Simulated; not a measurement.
Ionisation ladder of europium, from Eu XV to Eu XX. Each ion is in the ground configuration listed by NIST, and IE = E(next ion) - E(this ion). All-electron calculation, Dirac Kohn-Sham, LDA (Slater exchange, Perdew-Wang correlation), spin-unpolarised, spherical densities, finite nucleus; open shells are shared between the two j in proportion to 2j + 1; Fermi nuclear charge, rms radius 5.1115 fm. Program: a radial shooting solver on a logarithmic mesh with Libxc functionals.

Eu XV: configuration [Kr] 4d10 4f2 5s1; IE, Delta-SCF (eV) 281.98; -e(HOMO) (eV) 270.03; HOMO 4f7/2; <r> HOMO (bohr) 0.668; IE, NIST (eV) 281; kind theory; error (eV) +1.0
Eu XVI: configuration [Kr] 4d10 4f2; IE, Delta-SCF (eV) 310.84; -e(HOMO) (eV) 293.78; HOMO 4f7/2; <r> HOMO (bohr) 0.660; IE, NIST (eV) 311; kind theory; error (eV) -0.2
Eu XVII: configuration [Kr] 4d10 4f1; IE, Delta-SCF (eV) 344.92; -e(HOMO) (eV) 327.18; HOMO 4f7/2; <r> HOMO (bohr) 0.642; IE, NIST (eV) 344.4; kind semi-emp.; error (eV) +0.5
Eu XVIII: configuration [Kr] 4d10; IE, Delta-SCF (eV) 521.70; -e(HOMO) (eV) 501.02; HOMO 4d5/2; <r> HOMO (bohr) 0.605; IE, NIST (eV) 518; kind theory; error (eV) +3.7
Eu XIX: configuration [Kr] 4d9; IE, Delta-SCF (eV) 558.50; -e(HOMO) (eV) 537.40; HOMO 4d5/2; <r> HOMO (bohr) 0.597; IE, NIST (eV) 553; kind theory; error (eV) +5.5
Eu XX: configuration [Kr] 4d8; IE, Delta-SCF (eV) 595.97; -e(HOMO) (eV) 574.47; HOMO 4d5/2; <r> HOMO (bohr) 0.590; IE, NIST (eV) 590; kind theory; error (eV) +6.0

Reference values: NIST Atomic Spectra Database (exp. = measured, semi-emp. = semi-empirical, theory = theoretical value adopted there). The ionisation energy per charge of the ion left behind rises most, in proportion, at Eu XVIII ([Kr] 4d10), from 20.290 to 28.983 eV. Spin polarisation and multiplet splitting are left out, so open shells lie too high by an amount that depends on their filling. Sharing an open shell by 2j + 1 raises it above the true ground level by a part of the spin-orbit splitting, which enters the differences from NIST.

Beside tabulated values, note that spin-unpolarised runs miss the spin-polarisation part of the exchange energy of open shells.

Time and hardware: 7 timed runs behind this took 0.09 to 2.7 s of wall time each (median 0.1 s), on one thread (processor not recorded).
